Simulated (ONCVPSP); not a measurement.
Which change was made? (No, ONCV)

ONCVPSP 4.0.1 input, shortened (lines: element, Z, core and valence counts, functional; n l f; lmax; l rc ep ncon nbas qcut; lloc lpopt rc5 dvloc0; l nproj debl; icmod fcfact rcfact), LDA (Perdew-Wang 92), scalar-relativistic:

```
  No 102.00   13    4  -001012      upf
    1    0    2.00
    2    0    2.00
    2    1    6.00
    3    0    2.00
    3    1    6.00
    3    2   10.00
    4    0    2.00
    4    1    6.00
    4    2   10.00
    4    3   14.00
    5    0    2.00
    5    1    6.00
    5    2   10.00
    5    3   14.00
    6    0    2.00
    6    1    6.00
    7    0    2.00
    3
    0    2.15    0.00    5    8    4.20
    1    2.15    0.00    4    7    5.20
    2    2.20    0.08    4    8    4.30
    3    1.15    0.00    4    8   13.10
    4    3    0.80    2.00
    0    2    1.80
    1    2    0.60
    2    2    3.70
    3    2    3.20
    0    0.00    0.00
```

In the p channel the program set the typed energies aside and used -0.950, 0.250 Ha. In the d channel the program set the typed energies aside and used 0.050, 3.750 Ha.

Cutoffs, loose and tight: the cutoffs (Ha) at which the residual kinetic energy of the hardest occupied pseudo-wave falls to 1 and 0.1 mHa per electron. They do not see the model core or the augmentation charge, which bear on the density cutoff. Test errors are all-electron minus pseudo excitation energies from the reference, over the configurations 5f14 6s2 6p6 7s1; 5f14 6s2 6p6 7s0; 5f13 6s2 6p6 7s0; 5f14 6s2 6p6 7s0 7p2; variants that change the core or the reference have their own tests.

The base gives: outcome: generated, projector energies reset by the program; cutoff, loose: 75 Ha; cutoff, tight: 84 Ha; bound ghosts: s, p; GHOST(+) flags above zero: d, f; largest test error (meV): +43.

After one change the result is: outcome: generated, projector energies reset by the program; cutoff, loose: 209 Ha; cutoff, tight: 275 Ha; bound ghosts: s, p, f; GHOST(+) flags above zero: d; largest test error (meV): 4 of 4 tests not solved or not reliable. Which change was it?
A. s: qcut 2.7; p: qcut 3.3; d: qcut 2.8; f: qcut 8.4
B. f: qcut 15.8
C. f: rc 1.42
D. reference 5f14 6s2 6p6 7s1

A. The others give: reference 5f14 6s2 6p6 7s1 → outcome: generated, projector energies reset by the program; cutoff, loose: 75 Ha; cutoff, tight: 84 Ha; bound ghosts: s, p; GHOST(+) flags above zero: d, f; largest test error (meV): +56 | f: qcut 15.8 → outcome: generated, projector energies reset by the program; cutoff, loose: 90 Ha; cutoff, tight: 102 Ha; bound ghosts: s, p; GHOST(+) flags above zero: d; largest test error (meV): +42 | f: rc 1.42 → outcome: generated, projector energies reset by the program; cutoff, loose: 65 Ha; cutoff, tight: 72 Ha; bound ghosts: s, p, f; GHOST(+) flags above zero: d; largest test error (meV): -209.

Timing: 5 timed runs behind this took 3.8 to 5 s of wall time each (median 4.9 s), on one thread (processor not recorded).
